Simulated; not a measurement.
Reaction (hydrogen abstraction from the Si–H bond): `C#C[SiH](F)F` + `[CH3]`• → `C#C[Si](F)F`• + CH₄

Program: an electronic-structure code. Geometries: PBE0-D4/def2-TZVP. ΔE: electronic, gas phase. CCSD(T)/CBS adds triple-zeta CCSD(T) − MP2 to the extrapolated MP2 energy (def2 sets, frozen cores). This one scheme is used for every species. Functionals use def2-TZVPP. Open shells (•) are unrestricted, without spin–orbit coupling.

```json
{"species": "`C#C[SiH](F)F`", "RPA@PBE/def2-TZVPP energy (Eh)": "-566.28195"}
{"species": "`[CH3]`•", "RPA@PBE/def2-TZVPP energy (Eh)": "-39.87079"}
{"species": "`C#C[Si](F)F`•", "RPA@PBE/def2-TZVPP energy (Eh)": "-565.60354"}
{"species": "CH₄", "RPA@PBE/def2-TZVPP energy (Eh)": "-40.56347"}
```

Question: Work out ΔE.

Answer: ΔE = (-565.60354) + (-40.56347) − (-566.28195) − (-39.87079) = -0.01427 Eh = -0.39 eV. CCSD(T)/CBS gives -0.38 eV.

Question: What do rigid-rotor, harmonic-oscillator terms from PBE0-D4/def2-TZVP frequencies (298.15 K, 1 bar) make of the CCSD(T)/CBS value? (Estimate.)

Answer: the program gave: ΔZPE = +0.15 eV, ΔH = -0.24 eV, ΔS = -3 J/(mol·K), ΔG = -0.23 eV. Open shells count their whole term as degenerate.

Largest T1 diagnostic among the species: 0.017.

Leaving LDA and LC-ωPBE aside and taking each functional with its dispersion term where it has one, the values, not all of them listed here, spread over 0.34 eV, from PBE-D4 to BHLYP-D4. LDA lies −0.15 eV from PBE without D4. From r2SCAN to r2SCAN0 (25 % exact exchange), in def2-TZVPP and without D4, ΔE moves by +0.06 eV.

Wall times of runs on species here (4 to 7 atoms): PBE-D4/def2-TZVPP single point (4 runs), 0.3 to 2.5 s each; BHLYP-D4/def2-TZVPP single point (4 runs), 0.25 to 3 s each; PBE0-D4/def2-TZVP relaxation (4 runs), 0.85 to 25 s each; PBE0-D4/def2-TZVP vibrational analysis (4 runs), 1.7 to 67 s each. They ran on 2 to 4 threads of Arm Neoverse V1 (where recorded). Some hosts were shared, and the program was a development build.
